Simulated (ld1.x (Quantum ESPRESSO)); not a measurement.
**Pseudopotential generation for polonium: TM, PBE, scalar-relativistic.**

ld1.x (Quantum ESPRESSO) 7.5 input, shortened:

```
&input
   title='Po', zed=84., rel=1, dft='PBE', iswitch=3,
   config='[Xe] 4f14 5d10 6s1 6p5'
 /
 &inputp
   pseudotype=2, tm=.true., lloc=-1, rcloc=1.90,
   nlcc=.true.
 /
3
6S  1  0   1.00   0.00  1.55  1.55  0.0
6P  2  1   5.00   0.00  2.00  2.00  0.0
5D  3  2  10.00   0.00  1.05  1.05  0.0
 &test
   configts(1)='5d10 6s1 6p5'
 /
```

All-electron outer shells of the reference configuration (PBE, scalar-relativistic, ld1.x):

| shell | level (eV) | outermost node (bohr) | outermost maximum (bohr) |
| --- | --- | --- | --- |
| 5s | -173.62 | 0.43 | 0.76 |
| 5p | -107.88 | 0.47 | 0.83 |
| 5d | -34.80 | 0.50 | 0.99 |
| 6s | -17.89 | 0.96 | 1.77 |
| 6p | -6.26 | 1.10 | 2.27 |

Calculated quality:

- Cutoffs needed: 90 Ry and 160 Ry (the cutoffs (Ry, on a coarse ladder) from which the occupation-weighted sum of valence levels, in a spherical-Bessel basis at the reference potential, stays within 10 and 1 mRy of its value at 400 Ry)
- Ghost test: ghost state, extra bound levels that the all-electron valence spectrum of the same l lacks: s at -27.9 eV; a true bound ghost makes a file unfit for plane-wave use (spherical-Bessel basis up to 400 Ry, 20 bohr box)
- Largest excitation error: -188 meV (all-electron minus pseudo) for 5d9 6s2 6p5, out of 7 test configurations

Generation and tests took about 2.5 s on one core of a shared server CPU.
